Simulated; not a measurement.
Series SiEtX3: PBE0-D4/def2-TZVP single points on relaxed structures, gas phase. Binding counts from free atoms in the multiplicity of their measured ground term, without zero-point energy. A dash marks a value that wasn't run or was left out as unsound. The structures are stationary points that may keep the symmetry of their start. Remarks come from the PBE and PBE0 runs and from stability tests at other levels; not every state was tested. HOMO above LUMO (over both spins in singlets and doublets, within one spin in higher multiplets; at PBE or PBE0), or a gap under 0.15 eV within one spin, warns that the state may not be the lowest or that an electron is smeared out.

| species | atoms | state | geometry | HOMO (eV) | LUMO (eV) | gap (eV) | vertical IE (eV) | binding per atom (eV) | point group (within 0.1 Å) | remarks |
| --- | --- | --- | --- | --- | --- | --- | --- | --- | --- | --- |
| SiEt(NCO)3 (C5H5N3O3Si) | 17 | singlet | r2SCAN-D4/def2-SVP | -8.80 | -0.11 | 8.69 | 10.46 | 5.05 | Cs | gap within one spin near zero at PBE or PBE0 (+1 doublet) |
| SiEt(NHMe)3 (C5H17N3Si) | 26 | singlet | PBE-D4/def2-SVP | -6.12 | 0.79 | 6.90 | 7.81 | 3.95 | – | gap within one spin near zero at PBE or PBE0 (+1 doublet) |
| SiEt(OAc)3 (C8H14O6Si) | 29 | singlet | PBE-D4/def2-SVP | -8.06 | -0.24 | 7.81 | – | 4.58 | – | gap within one spin near zero at PBE or PBE0 (+1 doublet) |
| SiEt(NMe2)3 (C8H23N3Si) | 35 | singlet | PBE-D4/def2-SVP | -5.89 | 0.79 | 6.67 | 7.39 | 4.02 | – | gap within one spin near zero at PBE or PBE0 (+1 doublet) |

The gap (eV) runs from 6.67 (SiEt(NMe2)3) to 8.69 (SiEt(NCO)3). The vertical IE (eV) runs from 7.39 (SiEt(NMe2)3) to 10.46 (SiEt(NCO)3).

Cost: 16 of the runs behind this (inputs of 17 to 35 atoms) needed 4.5 s to 2.8 min of wall time each (median 20 s), on 2 to 4 threads of various AMD EPYC and Arm Neoverse processors, plus one NVIDIA H100 GPU for 4 of the runs. The hosts and some GPUs were shared, so the times are rough. The program was a development build.
